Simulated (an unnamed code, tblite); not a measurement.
Removing and adding an electron: `Cc1csc(-c2sc(-c3sc(-c4sc(-c5sc(-c6sc(-c7sc(-c8sc(-c9sc(-c%10sccc%10C)cc9C)cc8C)cc7C)cc6C)cc5C)cc4C)cc3C)cc2C)c1`. The state is a singlet with charge 0. Geometry: PBE-D4/def2-SVP. The unnamed code, gas phase; energy differences of separate SCF runs; the oxidised species was run as a doublet alone; the reduced species was run as a doublet alone.

Cartesian coordinates in Å:
```
C -4.822 -16.377 -5.389
C -4.219 -15.016 -5.182
C -2.915 -14.675 -5.508
S -2.552 -13.023 -5.143
C -4.164 -12.745 -4.506
C -4.525 -11.447 -3.981
S -3.276 -10.399 -3.341
C -4.422 -9.118 -2.986
C -4.030 -7.865 -2.393
S -5.289 -6.748 -1.902
C -4.129 -5.558 -1.338
C -4.522 -4.296 -0.768
S -3.266 -3.172 -0.272
C -4.434 -1.984 0.272
C -3.990 -0.725 0.816
S -2.399 -0.113 0.400
C -2.604 1.316 1.396
C -1.560 2.308 1.469
S -0.392 2.424 0.167
C 0.477 3.728 0.957
C 1.640 4.352 0.382
S 2.372 5.705 1.229
C 3.622 5.891 0.015
C 4.630 6.912 0.164
S 4.981 7.557 1.757
C 6.188 8.662 1.129
C 6.909 9.535 2.022
S 7.034 9.117 3.719
C 7.946 10.568 4.092
C 8.403 10.878 5.427
S 9.344 12.341 5.674
C 9.497 12.035 7.367
C 8.860 10.866 7.729
C 8.230 10.189 6.638
C 7.480 8.897 6.794
C 8.139 11.309 2.925
C 7.565 10.748 1.754
C 7.634 11.405 0.405
C 6.288 8.514 -0.257
C 5.419 7.538 -0.815
C 5.355 7.239 -2.286
C 3.441 4.948 -0.999
C 2.335 4.078 -0.810
C 1.975 2.988 -1.780
C -0.152 4.040 2.167
C -1.293 3.257 2.471
C -2.090 3.414 3.734
C -3.857 1.287 2.012
C -4.647 0.148 1.699
C -6.017 -0.086 2.271
C -5.729 -2.472 0.082
C -5.797 -3.765 -0.500
C -7.094 -4.461 -0.799
C -2.833 -6.045 -1.533
C -2.756 -7.333 -2.119
C -1.457 -8.032 -2.402
C -5.708 -9.532 -3.344
C -5.786 -10.833 -3.904
C -7.067 -11.452 -4.388
C -4.923 -13.910 -4.610
H -4.088 -17.087 -5.817
H -5.692 -16.333 -6.079
H -5.190 -16.805 -4.433
H -2.145 -15.318 -5.954
H 10.051 12.737 8.002
H 8.837 10.486 8.760
H 7.929 8.080 6.189
H 6.422 8.988 6.468
H 7.479 8.570 7.852
H 8.683 12.264 2.920
H 7.907 12.474 0.501
H 6.663 11.342 -0.128
H 8.395 10.929 -0.249
H 7.001 9.084 -0.865
H 4.308 7.114 -2.630
H 5.896 6.303 -2.543
H 5.816 8.056 -2.873
H 4.123 4.854 -1.853
H 2.698 2.955 -2.617
H 1.970 1.988 -1.297
H 0.963 3.138 -2.213
H 0.225 4.828 2.836
H -1.514 3.974 4.495
H -2.370 2.431 4.164
H -3.035 3.973 3.559
H -4.218 2.093 2.662
H -6.181 0.542 3.168
H -6.162 -1.146 2.559
H -6.818 0.166 1.543
H -6.626 -1.888 0.321
H -7.953 -3.839 -0.483
H -7.171 -5.437 -0.274
H -7.210 -4.672 -1.883
H -1.941 -5.468 -1.248
H -0.598 -7.373 -2.170
H -1.345 -8.956 -1.796
H -1.375 -8.337 -3.466
H -6.588 -8.884 -3.221
H -7.835 -10.675 -4.571
H -6.913 -12.020 -5.328
H -7.489 -12.162 -3.644
H -5.955 -13.982 -4.242
```

The xTB rows come from tblite. Single mean-field runs in def2-SVP are fitted with def2-universal-jkfit.

(1) Estimate orbital energies and vertical ionisation energies and electron affinities at: GFN1-xTB; GFN2-xTB; PBE-D4/def2-SVP; PBE0-D4/def2-SVP.

## Answers

(1) 
```csv
level,−HOMO (eV),vertical IE (eV),−LUMO (eV),vertical EA (eV),HOMO–LUMO gap (eV),IE − EA (eV)
GFN1-xTB,9.94,10.98,8.60,7.55,1.34,3.43
GFN2-xTB,9.24,10.26,7.93,6.91,1.31,3.35
PBE-D4/def2-SVP,4.13,5.19,2.73,1.76,1.40,3.43
PBE0-D4/def2-SVP,4.86,5.60,2.27,1.60,2.59,4.00
```

 Raw xTB energy differences between charge states are shifted by several eV; the methods need an empirical correction for them. Sets without diffuse functions give affinities that are too small.

Wall times with 102 atoms in the input: PBE-D4/def2-SVP single point in the unnamed code (3 runs), 7.5 to 13 s each on one NVIDIA H100 GPU, with 11 threads; PBE0-D4/def2-SVP single point in the unnamed code (3 runs), 10 to 24 s each on one NVIDIA H100 GPU, with 11 threads. They ran on 11 threads of AMD EPYC 7R13, plus one NVIDIA H100 GPU. Each time covers all that its run computed. The hosts were shared, so the times are rough. The unnamed code was a development build.
